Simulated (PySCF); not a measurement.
**Levels along the 11-electron series**

One electron added to the closed shell [Ne]: EOM-EA-CCSD calculated with PySCF 2.14, two-component X2C-1e with screened spin-orbit coupling, each ion in its own even-tempered basis, 1s2 frozen, the virtual space cut to natural spinors and corrected at second order; no Breit or QED terms. Binding energy of 3s1/2 and energies of the other levels above it, in eV.

```csv
ion,3s1/2 binding,3p1/2 − 3s1/2,3p3/2 − 3s1/2,3d3/2 − 3s1/2,3d5/2 − 3s1/2,NIST ionisation energy
Es⁸⁸⁺,14676.1,260.45,1837.2,2113.0,2435.0,14700 ± 300 (t)
Fm⁸⁹⁺,15062.8,265.36,1927.3,2206.5,2543.6,15000 ± 300 (t)
Md⁹⁰⁺,15456.5,269.64,2020.5,2303.6,2656.2,15400 ± 300 (t)
Lr⁹²⁺,16269.8,278.32,2221.6,2511.7,2897.0,16200 ± 400 (t)
Rf⁹³⁺,16690.0,283.23,2330.0,2623.9,3026.4,16700 ± 400 (t)
Db⁹⁴⁺,17119.0,288.34,2443.2,2740.8,3161.2,17100 ± 400 (t)
Sg⁹⁵⁺,17556.2,291.86,2560.9,2861.9,3300.8,17500 ± 400 (t)
Bh⁹⁶⁺,18004.1,296.37,2685.3,2989.9,3447.8,18000 ± 400 (t)
Hs⁹⁷⁺,18460.5,299.84,2814.3,3122.8,3600.4,18400 ± 400 (t)
```

Question: Estimate the missing row, No⁹¹⁺.

Answer: The calculation gives 3s1/2 binding 15859.5; 3p1/2 − 3s1/2 274.60; 3p3/2 − 3s1/2 2119.3; 3d3/2 − 3s1/2 2405.9; 3d5/2 − 3s1/2 2774.6. The NIST ionisation energy is 15800 ± 300 (t).

Each ion has its own basis, which adds noise of up to about 0.1 % of the binding energies along the series.

The 3p interval goes from 1577 to 2514 eV, as Z to the power 5.36; a hydrogen-like ion gives 4, and the power is higher where the screened charge Z − σ still grows faster than Z or where Zα is large.

NIST values marked (s) are semi-empirical, (t) theoretical.
